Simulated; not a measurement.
The numbers below are computed, except where a source is named.
Zr II, configuration [Kr] 4d2 5s0.5 4f0.5 (fractional occupations, a model configuration). Code: a radial shooting solver on a logarithmic mesh with Libxc functionals. Model: Dirac Kohn-Sham, revPBE, spin-unpolarised, spherical densities, finite nucleus; open shells are shared between the two j in proportion to 2j + 1; Fermi nuclear charge, rms radius 4.2694 fm.

Unscreened Slater integrals over Kohn-Sham orbitals (eV). Large and small components are both included. Empty in this configuration: 5p1/2.

| integral | value |
|---|---|
| F0(4f7/2,4f7/2) | 2.4333 |
| F2(4f7/2,4f7/2) | 1.3501 |
| F4(4f7/2,4f7/2) | 0.90258 |
| F6(4f7/2,4f7/2) | 0.66888 |
| F0(4f7/2,4f5/2) | 2.4333 |
| F2(4f7/2,4f5/2) | 1.3501 |
| F4(4f7/2,4f5/2) | 0.90257 |
| G2(4f7/2,4f5/2) | 1.3501 |
| G4(4f7/2,4f5/2) | 0.90257 |
| G6(4f7/2,4f5/2) | 0.66888 |
| F0(4f7/2,5s1/2) | 3.0365 |
| G3(4f7/2,5s1/2) | 0.20572 |
| F0(4f7/2,4d5/2) | 3.0590 |
| F2(4f7/2,4d5/2) | 0.30876 |
| F4(4f7/2,4d5/2) | 0.092355 |
| G1(4f7/2,4d5/2) | 0.10546 |
| G3(4f7/2,4d5/2) | 0.059351 |
| G5(4f7/2,4d5/2) | 0.040352 |
| F0(4f7/2,5p1/2) | 3.0054 |
| G4(4f7/2,5p1/2) | 0.30121 |
| F0(4f5/2,4f5/2) | 2.4333 |
| F2(4f5/2,4f5/2) | 1.3501 |
| F4(4f5/2,4f5/2) | 0.90257 |
| F0(4f5/2,5s1/2) | 3.0365 |
| G3(4f5/2,5s1/2) | 0.20575 |
| F0(4f5/2,4d5/2) | 3.0591 |
| F2(4f5/2,4d5/2) | 0.30879 |
| F4(4f5/2,4d5/2) | 0.092373 |
| G1(4f5/2,4d5/2) | 0.10549 |
| G3(4f5/2,4d5/2) | 0.059362 |
| G5(4f5/2,4d5/2) | 0.040359 |
| F0(4f5/2,5p1/2) | 3.0054 |
| G2(4f5/2,5p1/2) | 0.46103 |
| F0(5s1/2,5s1/2) | 7.3436 |
| F0(5s1/2,4d5/2) | 8.5900 |
| G2(5s1/2,4d5/2) | 2.1906 |
| F0(5s1/2,5p1/2) | 6.5345 |
| G1(5s1/2,5p1/2) | 4.2001 |
| F0(4d5/2,4d5/2) | 11.944 |
| F2(4d5/2,4d5/2) | 5.8995 |
| F4(4d5/2,4d5/2) | 3.8088 |
| F0(4d5/2,5p1/2) | 7.2816 |
| G3(4d5/2,5p1/2) | 1.1105 |
| F0(5p1/2,5p1/2) | 5.9787 |

Timing: the calculation behind this needed 0.26 s of wall time on one thread of Arm Neoverse N1. The host was shared with other jobs.
